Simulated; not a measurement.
Consider the cleavage of the Al–Si bond: `CO[SiH2][AlH][CH3]` + `NBO` → `[CH3][AlH][O]BN` + `CO[SiH3]`.

Computed with an electronic-structure code on PBE0-D4/def2-TZVP structures; ΔE is electronic, products minus reactants. CCSD(T)/CBS is the MP2 limit (def2-TZVPP, def2-QZVPP) plus CCSD(T) − MP2 in def2-TZVPP, frozen cores. This one scheme is used for every species. Functionals use def2-TZVPP. B3LYP here is the variant with VWN-RPA as its local correlation; programs differ in this. Each species was taken in one conformer, which may not be the lowest.

```
             level  ΔE (kcal/mol)  difference from CCSD(T)/CBS
            PBE-D4          -31.1                          6.1
         r2SCAN-D4          -36.5                          0.7
           PBE0-D4          -32.7                          4.5
          B3LYP-D4          -37.6                         -0.4
           ωB97X-V          -36.5                          0.7
           ωB97M-V          -38.0                         -0.8
            B2PLYP          -39.2                         -2.0
               PBE          -31.7                          5.5
            r2SCAN          -36.7                          0.5
              PBE0          -33.3                          3.9
             B3LYP          -38.5                         -1.3
     HF/def2-TZVPP          -42.8                         -5.6
    MP2/def2-TZVPP          -39.4                         -2.2
SCS-MP2/def2-TZVPP          -40.1                         -2.9
   CCSD/def2-TZVPP          -37.9                         -0.7
CCSD(T)/def2-TZVPP          -37.1                          0.1
     HF/def2-QZVPP          -43.3                         -6.1
    MP2/def2-QZVPP          -39.6                         -2.4
SCS-MP2/def2-QZVPP          -40.2                         -3.0
      HF/CBS(def2)          -43.3                         -6.1
     MP2/CBS(def2)          -39.5                         -2.3
    CCSD/CBS(def2)          -37.9                         -0.7
       CCSD(T)/CBS          -37.2                            0
```

Largest T1 diagnostic among the species: 0.012.

In def2-TZVPP, CCSD(T) changes the Hartree–Fock value by +5.7 kcal/mol (the triples alone add +0.8 kcal/mol) and MP2 changes it by +3.4 kcal/mol. From PBE to PBE0 (25 % exact exchange), in def2-TZVPP and without D4, ΔE moves by −1.6 kcal/mol. The D4 term adds +0.9 kcal/mol with B3LYP and +0.6 kcal/mol with PBE0; it sums over pairs of atoms, weighted by their polarisabilities, and B3LYP, whose exchange is more repulsive, gets the larger term.

CCSD(T)/CBS has its own doubt, a few kJ/mol and more with outer-core shells, so smaller differences from it don't rank the levels.

Wall-clock times of runs on species here (7 to 14 atoms): PBE-D4/def2-TZVPP single point (4 runs), 1.5 to 4 s each on 2 to 4 threads; B3LYP-D4/def2-TZVPP single point (4 runs), 2.6 to 8 s each on 2 to 4 threads; B97M-V/def2-TZVPP single point (2 runs), 3.8 to 8.5 s each on 2 threads; wB97M-V/def2-TZVPP single point (4 runs), 5 to 18 s each on 2 to 4 threads; PBE0-D4/def2-TZVP relaxation (4 runs), 15 s to 3.1 min each on 2 to 4 threads; CCSD(T)/def2-TZVPP single point (4 runs), 18 s to 17 min each on 2 to 4 threads. The processor was Arm Neoverse V1 (where recorded). Some hosts were shared, and the program was a development build.
